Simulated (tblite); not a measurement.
Compound: C5H7FN (doublet state).
Geometry (GFN2-xTB, Å), atoms numbered from 1 in this order:
```
atom  x, y, z in Å
C1     2.3799    0.4492   -0.5405
N2     1.1533    0.4353   -0.1801
C3     0.6885    0.2928    1.0528
C4    -0.6436   -0.0728    1.3191
C5    -1.5962   -0.3646    0.3991
C6    -1.3809   -0.3440   -1.0699
F7    -2.5675   -0.5329   -1.7380
H8     2.6077    0.7398   -1.5528
H9     3.2060    0.1430    0.1004
H10    1.3310    0.5262    1.9029
H11   -0.9158   -0.1236    2.3643
H12   -2.5957   -0.6191    0.7166
H13   -0.7028   -1.1447   -1.3934
H14   -0.9646    0.6149   -1.4025
```

Level: GFN2-xTB in tblite, geometry and Hessian alike; calculated harmonic values, unscaled, isolated species. The method is semi-empirical: single wavenumbers can be off by several per cent or more. One conformer, not necessarily the lowest. Open shells enter through the occupations alone, without spin polarisation, and single modes of such species can be off by tens of per cent.

Harmonic wavenumbers (cm⁻¹): 67.0, 114.1, 148.5, 178.2, 260.9, 326.4, 401.9, 449.0, 593.1, 666.3, 751.8, 800.2, 849.0, 903.5, 946.6, 1004.4, 1030.5, 1065.0, 1119.2, 1168.2, 1199.7, 1257.4, 1281.8, 1347.4, 1397.6, 1408.4, 1431.8, 1528.0, 1599.1, 2888.8, 2916.9, 2930.5, 2941.3, 3074.1, 3097.9, 3100.8.

A = 4867, B = 1535, C = 1181 MHz; mass 100.056 u (most abundant isotopes); point group C1, symmetry number 1; spin multiplicity 2.

**Question.** What is the zero-point energy?

**Answer.** ½Σν̃ = 23123 cm⁻¹ = 276.61 kJ/mol.

**Question.** Entropy at 400 K, 1 bar (ideal gas, RRHO, classical rotation)?

**Answer.** Translation 172.41, rotation 120.77, vibration 111.73, spin (R ln 2) 5.76: S = 410.7 J/(mol K).

**Question.** And Cp and H(400 K) − H(0)?

**Answer.** Cp = 153.00 J/(mol K), of which vibrations give 119.75 (their classical limit is 36 R = 299.3); H(400 K) − H(0) = 37.17 kJ/mol without the zero-point energy, 23.87 from vibrations.

**Question.** How do the functions run with temperature in this model?

**Answer.** 
| T (K) | S (J/(mol K)) | Cp (J/(mol K)) | H − H(0) (kJ/mol) | G − H(0) (kJ/mol) | ln q(vib) |
| --- | --- | --- | --- | --- | --- |
| 100 | 274.4 | 64.5 | 4.70 | -22.74 | 0.94 |
| 200 | 327.9 | 92.7 | 12.58 | -53.00 | 2.69 |
| 300 | 371.1 | 123.0 | 23.34 | -87.99 | 4.47 |
| 500 | 447.7 | 178.9 | 53.80 | -170.04 | 8.06 |
| 800 | 544.5 | 232.0 | 116.19 | -319.37 | 13.29 |
| 1000 | 598.8 | 254.6 | 164.98 | -433.81 | 16.56 |

q(vib) and H(0) count from the zero-point level.

**Question.** Blend soft modes into free rotors: weight 1/[1 + (100 cm⁻¹/ν̃)⁴] for the oscillator and the rest for a rotor with moment μB/(μ + B), μ = h/(8π²ν), B = 10⁻⁴⁴ kg m². What vibrational entropy results?

**Answer.** 105.66 J/(mol K) in place of 111.73, which changes −T·S at 400 K by +2.43 kJ/mol.

**Question.** What must be added to the electronic energy to get the Gibbs energy at 400 K and 1 bar?

**Answer.** ZPE + [H(400 K) − H(0)] − T·S = 276.61 + 37.17 − 164.27 = 149.51 kJ/mol.

**Question.** Which modes carry the vibrational entropy at 400 K?

**Answer.** 67.0 cm⁻¹: 20.17; 114.1 cm⁻¹: 15.78; 148.5 cm⁻¹: 13.63; 178.2 cm⁻¹: 12.15; 260.9 cm⁻¹: 9.14; 326.4 cm⁻¹: 7.44 J/(mol K); the other 30 give 33.43 together.

Hindered rotation and anharmonicity are outside this model. Other conformers, if any are populated, would add a mixing term that is left out. The structure is chiral; the term R ln 2 for an equal mix with its mirror image is left out.

On Arm Neoverse V1, one thread, on a shared host, this took 0.34 s wall. This covers the Hessian and the dipole derivatives.
